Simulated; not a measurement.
Harmonic frequencies (cm⁻¹) at PBE0-D4/def2-TZVP from the program: 190, 255, 387, 461, 561, 714, 1154, 1166, 1258, 1405, 3187, 3810.

Each molecule was computed in one conformer, which needn't be the lowest.

(1) Which molecule is it?
A. `OC(Cl)I`
B. `C[SiH2][GaH2]`
C. `C=[C](F)[AlH][OH]`
D. `C[SiH]1CS1`

Answers

(1) A.

Wall times of runs on species here: PBE0-D4/def2-TZVP vibrational analysis (4 runs), 1.7 to 3.3 min each. They ran on 2 threads of Arm Neoverse V1 or Intel Xeon Platinum 8581C. Shared hosts; development build.
